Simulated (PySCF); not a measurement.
CH11NO2Si3

The system: CH11NO2Si3, a molecule drawn to mimic a surface site (built as: C site whose three back bonds go to OSiH3, OSiH3, NHSiH3; end group H); neutral, singlet. The structure, one conformer, was relaxed in the gas phase by PBE0-D3(BJ)/def2-SVP. No frequency run checks that it is a minimum.

SMILES: [SiH3]NC(O[SiH3])O[SiH3]

```xyz
18

C    -0.295    0.158    0.394
O    -0.948   -0.296   -0.762
Si   -0.458   -1.710   -1.539
O    -0.493    1.527    0.469
Si   -1.620    2.325   -0.499
N     1.088   -0.184    0.367
Si    1.997   -0.697    1.773
H    -0.754   -0.328    1.279
H    -1.561   -1.989   -2.500
H     0.817   -1.540   -2.294
H    -0.328   -2.833   -0.566
H    -2.991    1.760   -0.344
H    -1.231    2.347   -1.938
H    -1.595    3.719    0.027
H     1.587    0.361   -0.334
H     2.360    0.402    2.722
H     3.255   -1.325    1.276
H     1.152   -1.690    2.496
```
Atom numbers follow the order of the file, from 1.

Shieldings: GIAO PBE0/pcSseg-1. Shifts are against computed references at the same level: C TMS (σ 184.4 ppm), H TMS (σ 31.27 ppm), Si TMS (σ 352.0 ppm). Core levels by delta-SCF with SCAN, pcX-2 on the ionised atom and pcseg-1 elsewhere, spin-free X2C (2p3/2 is the spin-free 2p value less a third of a first-order spin-orbit splitting); from the vacuum level, for chosen atoms.

Give the shieldings and core levels atom by atom.


```json
{"atoms": "C1", "bonded to": "1 N + 2 O + 1 H", "σ (ppm)": "82.2", "δ (ppm)": "102.2", "core level (eV)": "1s 294.76"}
{"atoms": "O2", "bonded to": "1 C + 1 Si", "σ (ppm)": "233.9", "δ (ppm)": "-", "core level (eV)": "1s 538.12"}
{"atoms": "Si3", "bonded to": "1 O + 3 H", "σ (ppm)": "395.2", "δ (ppm)": "-43.2", "core level (eV)": "2p3/2 107.46"}
{"atoms": "O4", "bonded to": "1 C + 1 Si", "σ (ppm)": "241.3", "δ (ppm)": "-", "core level (eV)": "1s 538.03"}
{"atoms": "Si5", "bonded to": "1 O + 3 H", "σ (ppm)": "394.9", "δ (ppm)": "-42.9", "core level (eV)": "-"}
{"atoms": "N6", "bonded to": "1 C + 1 Si + 1 H", "σ (ppm)": "199.3", "δ (ppm)": "-", "core level (eV)": "1s 404.84"}
{"atoms": "Si7", "bonded to": "1 N + 3 H", "σ (ppm)": "403.4", "δ (ppm)": "-51.4", "core level (eV)": "-"}
{"atoms": "H8", "bonded to": "1 C", "σ (ppm)": "25.73", "δ (ppm)": "5.54", "core level (eV)": "-"}
{"atoms": "H9 H10 H11", "bonded to": "1 Si", "σ (ppm)": "26.60", "δ (ppm)": "4.66", "core level (eV)": "-"}
{"atoms": "H12 H13 H14", "bonded to": "1 Si", "σ (ppm)": "26.56", "δ (ppm)": "4.70", "core level (eV)": "-"}
{"atoms": "H15", "bonded to": "1 N", "σ (ppm)": "30.30", "δ (ppm)": "0.97", "core level (eV)": "-"}
{"atoms": "H16 H17 H18", "bonded to": "1 Si", "σ (ppm)": "26.59", "δ (ppm)": "4.67", "core level (eV)": "-"}
```

Values are those of this one static structure, with the three H of a rotating XH3 group averaged; atoms that internal rotation interchanges would show their mean in an NMR spectrum.

By CAM-B3LYP/def2-SVPD (TDDFT singlets, Tamm-Dancoff triplets, ionisation by delta-SCF), where does absorption start, and what does vertical ionisation take?

The lowest singlet lies at 6.75 eV (f 0.013), the strongest of the first 6 at 7.72 eV (f 0.040), the lowest triplet at 6.46 eV; vertical ionisation takes 9.71 eV.

The 3 runs behind this took 4.5 min in all, one thread each of AMD EPYC 7R43 64-Core on a shared host, launched as `OMP_NUM_THREADS=1 python cluster_run.py task.json out`.
